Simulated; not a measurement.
CH$_{5}$BrFNSi, SMILES `N[SiH](Br)CF`, relaxed with RKS PBE0-D4/def2-TZVP from a PBE-D4/def2-SVP geometry. The force threshold is 0.005 eV/Å; the program also tests the step.

Total charge 0; spin multiplicity 1.

Start:

```xyz
10

N     1.282   -0.633    0.751
Si    0.433    0.024   -0.602
Br    1.017    2.136   -1.195
C    -1.391    0.053   -0.043
F    -1.432    0.553    1.264
H     2.300   -0.726    0.731
H     0.966   -0.298    1.667
H     0.661   -0.813   -1.824
H    -1.809   -0.981   -0.048
H    -2.027    0.685   -0.701
```

```
step  energy (eV)  largest force (eV/Å)  largest move (Å)
   1  -83237.0934                 0.614             0.000
   2  -83237.1389                 0.199             0.043
   3  -83237.1451                 0.107             0.024
   4  -83237.1463                 0.039             0.012
   5  -83237.1472                 0.045             0.022
   6  -83237.1475                 0.023             0.016
   7  -83237.1475                 0.004             0.005
```

End:

```xyz
10

N     1.294   -0.602    0.749
Si    0.426    0.032   -0.566
Br    0.992    2.117   -1.161
C    -1.392    0.053   -0.057
F    -1.502    0.574    1.230
H     2.281   -0.787    0.675
H     1.050   -0.286    1.676
H     0.650   -0.795   -1.773
H    -1.795   -0.966   -0.045
H    -2.004    0.660   -0.729
```

Run time 30 s (4 threads of an Arm Neoverse V2 on a shared host); peak host memory 0.63 GiB.
